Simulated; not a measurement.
Relaxation path of cyclotrisilazane (multiplicity 3). Calculation: PBE0/def2-TZVP, unrestricted.

```xyz
15

Si     1.6940    -0.4277    -0.4854
N      0.5276    -1.5515     0.1328
Si    -1.1703    -1.3169     0.4314
N     -1.4524     0.4293     0.5815
Si    -0.5489     1.7125    -0.0032
N      1.0882     1.1907    -0.2681
H      1.8136    -0.6642    -1.9923
H      2.9746    -0.5964     0.1978
H      0.8397    -2.4854     0.2236
H     -1.9537    -1.8588    -0.7254
H     -1.5518    -1.9536     1.7203
H     -2.3528     0.6218     0.9536
H     -0.5551     2.8231     0.9588
H     -1.1256     2.1959    -1.2792
H      1.7730     1.8811    -0.4460
```
Charge 0, spin multiplicity 3.

Energy above the end point at the optimiser's evaluations (trial steps that it rejected included):

```csv
evaluation,kcal/mol
1,49.90
3,34.48
5,26.47
7,21.20
9,20.28
11,20.06
13,19.93
15,19.72
16,18.91
18,12.81
20,6.53
22,3.17
24,1.61
26,0.68
28,0.47
30,0.09
32,0.09
34,0.01
36,0.01
38,0.01
40,0.01
42,0.01
43,0.00
45,0.00
47,0.00
49,0.00
51,0.00
53,0.00
55,0.00
57,0.00
```

Distances along the way (Å):

| evaluation | H7–H15 | Si1–H7 |
|---|---|---|
| 1 | 2.98 | 1.53 |
| 12 | 2.23 | 1.58 |
| 23 | 2.25 | 2.92 |
| 34 | 3.21 | 4.22 |
| 45 | 3.31 | 4.55 |
| 57 | 3.23 | 4.70 |

Outcome: it ends as a complex of H8N3Si3 + H (closest contact H7···H15 3.2 Å), SMILES N1[SiH]N[SiH2]N[SiH2]1.[H]; very flat minimum (lowest mode 3i cm⁻¹; its symmetry is not resolved) (C1). Which piece holds the spin is not read from the run. Distances between the pieces and their soft modes are only loosely converged. At this level the state lies 91.9 kcal/mol above the end found at multiplicity 1. <S²> = 2.00.
